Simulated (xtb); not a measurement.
xtb input:

```bash
xtb mol.xyz --gfn 1 --sp --chrg 0 --uhf 2
```
mol.xyz:
```
4

N     -1.11076460     0.28030163     0.08055712
C      0.07200670    -0.43871130     0.00329552
O      1.12407232     0.08963808    -0.18420903
H     -1.64926656    -0.04694835     0.88999938
```

### Question
What final total energy does it print?

### Answer
-10.36255 Eh (GFN1-xTB).
